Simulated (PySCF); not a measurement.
**Computed properties of Ti(Cl)4(NH3) (Cl₄H₃NTi), SMILES [Cl][Ti](<-[NH3])([Cl])([Cl])[Cl], multiplicity 1**

Ti(Cl)4(NH3) (Cl4H3NTi), SMILES [NH3]->[Ti]([Cl])([Cl])([Cl])[Cl], multiplicity 1. Coordinates come from a ωB97X-D3(BJ)/def2-SVP optimisation. The spin state was assumed, not searched. One conformer was computed; it need not be the lowest. All values are computed for the isolated molecule unless a solvent is named; none is compared with measurement here.

**Structure.** The optimised structure has C3v symmetry. All 21 harmonic modes at ωB97X-D3(BJ)/def2-SVP (PySCF) are real, so it is a minimum. With heavy atoms numbered as in [Ti:1]([Cl:2])([Cl:3])([Cl:4])([Cl:5])<-[NH3:6], the shortest bond between them is Ti1–Cl3 at 2.174 Å and the longest Ti1–N6 at 2.266 Å.

**Vibrations.** The strongest infrared lines (harmonic, unscaled, degenerate partners summed) lie at 471 cm⁻¹ (293 km/mol, Ti 49 %, Cl 45 %), 477 cm⁻¹ (212 km/mol, Ti 56 %, Cl 39 %), 1207 cm⁻¹ (172 km/mol, H 83 %, N 17 %). The softest mode is at 75 cm⁻¹ and the zero-point energy is 28.4 kcal/mol.

**Electronic structure.** CAM-B3LYP/def2-TZVP (PySCF) places the frontier levels at -10.08 and -2.24 eV, a gap of 7.84 eV, and gives a dipole moment of 5.08 D and a mean polarisability of 98.1 bohr³. PBE/def2-TZVP (PySCF) at the same geometry gives -7.41 and -4.10 eV, so its gap is 4.53 eV narrower. An orbital gap is neither the optical nor the fundamental gap.

**Excitations.** TDA-ωB97X/def2-SVPD (PySCF) has T1 at 3.72 eV. TDDFT-PBE/def2-SVPD (PySCF) puts S1 at 3.22 eV. At the PBE level, no vertical singlet excitation falls in the visible range (under 3.1 eV).

**NMR.** GIAO shifts at PBE0/pcSseg-1 (PySCF) (non-relativistic, atoms alike by connectivity averaged): ¹H at 2.3 ppm against TMS.
